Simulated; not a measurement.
Reactions of FH₅O₂Si₂, SMILES `O[SiH2][SiH](O)F`.

Program: an electronic-structure code. Geometries: PBE0-D4/def2-TZVP. ΔE: electronic, gas phase. CCSD(T)/CBS adds triple-zeta CCSD(T) − MP2 to the extrapolated MP2 energy (def2 sets, frozen cores). This one scheme is used for every species, atoms too. DFT in def2-TZVPP. No spin–orbit coupling; open shells (•) take unrestricted orbitals. Bonds to V are less sure, by a few kJ/mol each and by 10 to 20 or more in all where they break to atoms, as the def2 sets lack core-valence functions. Scalar relativity is left out up to krypton. One conformer a species, not always the lowest.

| reaction | CCSD(T)/CBS(def2) (eV) |
| --- | --- |
| `O[SiH2][SiH](O)F` → H• + `O[SiH][SiH](O)F`• | 4.12 |
| `O[SiH2][SiH](O)F` + `BO[SiH2]F` → `BO[SiH](O)F` + `O[SiH2][SiH2]F` | -0.08 |
| `O[SiH2][SiH](O)F` + CH₃OH → `CO[SiH](O)[SiH2]O` + H–F | 0.44 |
| `O[SiH2][SiH](O)F` + HCl → `O[SiH2][SiH](O)Cl` + H–F | 0.40 |
| `O[SiH2][SiH](O)F` + H₂ → `O[SiH2][SiH2]F` + H₂O | ? |
| `O[SiH2][SiH](O)F` + H• → `O[SiH][SiH](O)F`• + H₂ | ? |
| `O[SiH2][SiH](O)F` + CH₄ → `C[SiH](F)[SiH2]O` + H₂O | 1.13 |
| `O[SiH2][SiH](O)F` + `[O]=[V]([OH])([OH])[Cl]` → `O[SiH2][SiH](F)Cl` + `[O]=[V]([OH])([OH])[OH]` | 0.31 |

Problem. Fill in the missing values. (Best estimate.)

Solution. The program gave: `O[SiH2][SiH](O)F` + H₂ → `O[SiH2][SiH2]F` + H₂O: +0.94 eV; `O[SiH2][SiH](O)F` + H• → `O[SiH][SiH](O)F`• + H₂: -0.66 eV.

Largest T1 diagnostic: 0.032, for `[O]=[V]([OH])([OH])[OH]`, so its coupled-cluster energy is less sure.

Wall times of runs on species here (2 to 14 atoms): PBE0-D4/def2-TZVPP single point (17 runs), 0.05 to 9.1 s each on 2 to 4 threads, plus one NVIDIA H100 GPU for one of the runs; PBE0-D4/def2-TZVP vibrational analysis (12 runs), 0.15 s to 11 min each on 2 to 4 threads. They ran on various AMD EPYC and Arm Neoverse processors (where recorded). Some hosts and some GPUs were shared with other jobs. The program was a development build.
